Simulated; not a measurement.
Relaxation of C2H6Ge2 (intended: SMILES [GeH3][GeH]1[CH]=[CH]1; all coordinates scaled by 1.20). Method: PBE0/def2-TZVP, restricted.

Input:
```yaml
crystal:
  periodic: [false, false, false]
  atoms:
    - { symbol: Ge, position_ang: [2.1182, -0.2295, -0.1538] }
    - { symbol: Ge, position_ang: [-0.4593, 1.0349, -0.0949] }
    - { symbol: C, position_ang: [-2.0966, -0.1672, -0.8807] }
    - { symbol: C, position_ang: [-1.8609, -0.3449, 0.8404] }
    - { symbol: H, position_ang: [2.0605, -1.6903, -1.3037] }
    - { symbol: H, position_ang: [2.5616, -0.8048, 1.5585] }
    - { symbol: H, position_ang: [3.3919, 0.9864, -0.753] }
    - { symbol: H, position_ang: [-0.7029, 2.6586, 0.7791] }
    - { symbol: H, position_ang: [-2.7716, -0.522, -1.9349] }
    - { symbol: H, position_ang: [-2.2411, -0.9213, 1.9431] }
basis:
  gaussian: { orbitals: def2-TZVP }
hamiltonian:
  xc: pbe0
magnetization:
  spin_polarized: false
relax:
  f_tol: 0.004
  max_steps: 150
  escape_saddle: false
```

Output:

```
[...]
integrals: 0.14 GiB planned
1426 factors; their error is unknown
mean field: 1.34 GiB planned
mean field -115189.76835576 eV, -4233.1459086449 hartree, gradient 9.9e-6 eV, S^2 0.000000; 0 other end points of the search recorded, 0 dependent functions left out
the calculation of the forces begins
reference -115189.76839005 eV, -4233.1459099051 hartree; 41, 41 occupied and 153, 153 virtual orbitals, 1426 factors
relax step  13: F+E_penalty+E_count = -115189.76835576 eV  Δ(F+E_penalty+E_count) = -6.241e-4 eV  max|allowed force component| = 7.803e-2 eV/Å  Δτ_max = 0.0549 Å  (31 SCF iters, accepted)
these checks for a lower state are left out or cut short: starts, cluster_reference, orbital_swaps, neighbouring_geometries, increment
integrals: 0.14 GiB planned
1426 factors; their error is unknown
mean field: 1.34 GiB planned
mean field -115189.76870548 eV, -4233.1459214970 hartree, gradient 9.9e-6 eV, S^2 0.000000; 0 other end points of the search recorded, 0 dependent functions left out
the calculation of the forces begins
reference -115189.76873964 eV, -4233.1459227522 hartree; 41, 41 occupied and 153, 153 virtual orbitals, 1426 factors
relax step  14: F+E_penalty+E_count = -115189.76870548 eV  Δ(F+E_penalty+E_count) = -3.497e-4 eV  max|allowed force component| = 7.407e-2 eV/Å  Δτ_max = 0.0637 Å  (32 SCF iters, accepted)
these checks for a lower state are left out or cut short: starts, cluster_reference, orbital_swaps, neighbouring_geometries, increment
integrals: 0.14 GiB planned
1426 factors; their error is unknown
mean field: 1.34 GiB planned
mean field -115189.76897116 eV, -4233.1459312605 hartree, gradient 9.7e-6 eV, S^2 0.000000; 0 other end points of the search recorded, 0 dependent functions left out
the calculation of the forces begins
reference -115189.76900524 eV, -4233.1459325130 hartree; 41, 41 occupied and 153, 153 virtual orbitals, 1426 factors
relax step  15: F+E_penalty+E_count = -115189.76897116 eV  Δ(F+E_penalty+E_count) = -2.657e-4 eV  max|allowed force component| = 7.042e-2 eV/Å  Δτ_max = 0.0285 Å  (33 SCF iters, accepted)
these checks for a lower state are left out or cut short: starts, cluster_reference, orbital_swaps, neighbouring_geometries, increment
integrals: 0.14 GiB planned
1426 factors; their error is unknown
mean field: 1.34 GiB planned
mean field evaluation 128: about -115189.7693 eV, gradient 1.3e-4 eV
mean field -115189.76933253 eV, -4233.1459445406 hartree, gradient 9.7e-6 eV, S^2 0.000000; 0 other end points of the search recorded, 0 dependent functions left out
the calculation of the forces begins
reference -115189.76936660 eV, -4233.1459457927 hartree; 41, 41 occupied and 153, 153 virtual orbitals, 1426 factors
relax step  16: F+E_penalty+E_count = -115189.76933253 eV  Δ(F+E_penalty+E_count) = -3.614e-4 eV  max|allowed force component| = 2.787e-2 eV/Å  Δτ_max = 0.0086 Å  (35 SCF iters, accepted)
these checks for a lower state are left out or cut short: starts, cluster_reference, orbital_swaps, neighbouring_geometries, increment
integrals: 0.14 GiB planned
1426 factors; their error is unknown
mean field: 1.34 GiB planned
mean field -115189.76947885 eV, -4233.1459499177 hartree, gradient 9.7e-6 eV, S^2 0.000000; 0 other end points of the search recorded, 0 dependent functions left out
the calculation of the forces begins
reference -115189.76951291 eV, -4233.1459511693 hartree; 41, 41 occupied and 153, 153 virtual orbitals, 1426 factors
relax step  17: F+E_penalty+E_count = -115189.76947885 eV  Δ(F+E_penalty+E_count) = -1.463e-4 eV  max|allowed force component| = 2.778e-3 eV/Å  Δτ_max = 0.0099 Å  (33 SCF iters, accepted)
these checks for a lower state are left out or cut short: starts, cluster_reference, orbital_swaps, neighbouring_geometries, increment
integrals: 0.14 GiB planned
1426 factors; their error is unknown
mean field: 1.34 GiB planned
mean field -115189.76953573 eV, -4233.1459520080 hartree, gradient 9.7e-6 eV, S^2 0.000000; 0 other end points of the search recorded, 0 dependent functions left out
the calculation of the forces begins
reference -115189.76956977 eV, -4233.1459532591 hartree; 41, 41 occupied and 153, 153 virtual orbitals, 1426 factors
relax step  18: F+E_penalty+E_count = -115189.76953573 eV  Δ(F+E_penalty+E_count) = -5.688e-5 eV  max|allowed force component| = 7.001e-3 eV/Å  Δτ_max = 0.0180 Å  (34 SCF iters, accepted)
these checks for a lower state are left out or cut short: starts, cluster_reference, orbital_swaps, neighbouring_geometries, increment
integrals: 0.14 GiB planned
1426 factors; their error is unknown
mean field: 1.34 GiB planned
mean field -115189.76957388 eV, -4233.1459534099 hartree, gradient 9.6e-6 eV, S^2 0.000000; 0 other end points of the search recorded, 0 dependent functions left out
the calculation of the forces begins
reference -115189.76960794 eV, -4233.1459546616 hartree; 41, 41 occupied and 153, 153 virtual orbitals, 1426 factors
relax step  19: F+E_penalty+E_count = -115189.76957388 eV  Δ(F+E_penalty+E_count) = -3.815e-5 eV  max|allowed force component| = 1.055e-2 eV/Å  Δτ_max = 0.0279 Å  (33 SCF iters, accepted)
these checks for a lower state are left out or cut short: starts, cluster_reference, orbital_swaps, neighbouring_geometries, increment
integrals: 0.14 GiB planned
1426 factors; their error is unknown
mean field: 1.34 GiB planned
mean field -115189.76958194 eV, -4233.1459537061 hartree, gradient 9.7e-6 eV, S^2 0.000000; 0 other end points of the search recorded, 0 dependent functions left out
the calculation of the forces begins
reference -115189.76961600 eV, -4233.1459549579 hartree; 41, 41 occupied and 153, 153 virtual orbitals, 1426 factors
relax step  20: F+E_penalty+E_count = -115189.76958194 eV  Δ(F+E_penalty+E_count) = -8.059e-6 eV  max|allowed force component| = 8.248e-3 eV/Å  Δτ_max = 0.0024 Å  (35 SCF iters, accepted)
these checks for a lower state are left out or cut short: starts, cluster_reference, orbital_swaps, neighbouring_geometries, increment
integrals: 0.14 GiB planned
1426 factors; their error is unknown
mean field: 1.34 GiB planned
mean field evaluation 160: about -115189.2358 eV, gradient 3.5e-1 eV
mean field -115189.76958689 eV, -4233.1459538881 hartree, gradient 9.7e-6 eV, S^2 0.000000; 0 other end points of the search recorded, 0 dependent functions left out
the calculation of the forces begins
reference -115189.76962096 eV, -4233.1459551400 hartree; 41, 41 occupied and 153, 153 virtual orbitals, 1426 factors
relax step  21: F+E_penalty+E_count = -115189.76958689 eV  Δ(F+E_penalty+E_count) = -4.953e-6 eV  max|allowed force component| = 4.248e-3 eV/Å  Δτ_max = 0.0024 Å  (35 SCF iters, accepted)
these checks for a lower state are left out or cut short: starts, cluster_reference, orbital_swaps, neighbouring_geometries, increment
integrals: 0.14 GiB planned
1426 factors; their error is unknown
mean field: 1.34 GiB planned
mean field -115189.76958888 eV, -4233.1459539613 hartree, gradient 9.7e-6 eV, S^2 0.000000; 0 other end points of the search recorded, 0 dependent functions left out
the calculation of the forces begins
reference -115189.76962295 eV, -4233.1459552133 hartree; 41, 41 occupied and 153, 153 virtual orbitals, 1426 factors
relax step  22: F+E_penalty+E_count = -115189.76958888 eV  Δ(F+E_penalty+E_count) = -1.991e-6 eV  max|allowed force component| = 2.697e-3 eV/Å  Δτ_max = 0.0023 Å  (35 SCF iters, accepted)
integrals: 0.14 GiB planned
1426 factors; their error is unknown
mean field: 1.34 GiB planned
mean field evaluation 192: about -115189.7696 eV, gradient 5.1e-3 eV
mean field -115189.76958888 eV, -4233.1459539613 hartree, gradient 9.7e-6 eV, S^2 0.000000; 1 other end points of the search recorded, 0 dependent functions left out
the calculation of the forces begins
reference -115189.76962295 eV, -4233.1459552133 hartree; 41, 41 occupied and 153, 153 virtual orbitals, 1426 factors
Total energy: -115189.76962295 eV, -4233.1459552133 hartree
Atom 0 at     1.915448    -0.166632    -0.086761 Å, force    -0.002468     0.000142     0.000348 eV/Å
Atom 1 at    -0.293833     0.734647     0.265063 Å, force     0.000735     0.000439     0.000023 eV/Å
Atom 2 at    -1.803254    -0.000789    -0.672372 Å, force     0.000033    -0.001185     0.000446 eV/Å
Atom 3 at    -1.785473    -0.440658     0.567983 Å, force     0.000841     0.000674     0.001291 eV/Å
Atom 4 at     1.777785    -1.608562    -0.596914 Å, force     0.000406    -0.001166    -0.000639 eV/Å
Atom 5 at     2.720236    -0.167156     1.223870 Å, force    -0.000031     0.000390     0.000290 eV/Å
Atom 6 at     2.685796     0.667251    -1.124323 Å, force     0.000901     0.000209    -0.000598 eV/Å
Atom 7 at    -0.415183     2.179386     0.778364 Å, force    -0.000490    -0.000087     0.000620 eV/Å
Atom 8 at    -2.420723    -0.110032    -1.555978 Å, force    -0.000098    -0.000470     0.000916 eV/Å
Atom 9 at    -2.381000    -1.087555     1.201167 Å, force     0.000170     0.001055    -0.002697 eV/Å
Dipole moment:    -0.036412    -0.046903    -0.015978 e Å
```

Vibrations at the relaxed geometry, end of the output:

```
Atom 1 at    -0.293833     0.734647     0.265063 Å, force     0.000868     0.000378    -0.000036 eV/Å
Atom 2 at    -1.803254    -0.000789    -0.672372 Å, force     0.000010    -0.001159     0.000553 eV/Å
Atom 3 at    -1.785473    -0.440658     0.567983 Å, force     0.000989     0.000688     0.001183 eV/Å
Atom 4 at     1.777785    -1.608562    -0.596914 Å, force     0.000435    -0.001152    -0.000683 eV/Å
Atom 5 at     2.720236    -0.167156     1.223870 Å, force    -0.000026     0.000394     0.000343 eV/Å
Atom 6 at     2.685796     0.667251    -1.124323 Å, force     0.000880     0.000237    -0.000610 eV/Å
Atom 7 at    -0.415183     2.179386     0.778364 Å, force    -0.000502    -0.000086     0.000602 eV/Å
Atom 8 at    -2.420723    -0.110032    -1.555978 Å, force    -0.000071    -0.000494     0.000943 eV/Å
Atom 9 at    -2.381000    -1.087555     1.201167 Å, force     0.000183     0.001084    -0.002707 eV/Å
Dipole moment:    -0.036408    -0.046906    -0.015979 e Å
Vibrations: 59.93 115.39 146.88 265.91 465.04 471.80 526.40 609.52 623.35 628.64 724.44 800.49 875.09 883.86 916.18 937.30 1069.67 1590.74 2124.89 2145.04 2150.33 2163.11 3186.28 3216.76 cm⁻¹, zero-point energy 1.655006 eV
```

Outcome: the intended bonds are there; minimum. Another start of this set ends 11.6 kcal/mol lower at this level (bonds 1 C–C, 1 C–Ge, 3 C–H, 1 Ge–Ge, 4 Ge–H; C1). Bonds are judged by distance (1.2 times the sum of covalent radii, 1.32 for bridging hydrogen, 1.5 where pieces are held stiffly; atoms across a flat four-ring of two O, N, S or halogen bridges, and doubly bridged s-block atoms, are not joined).
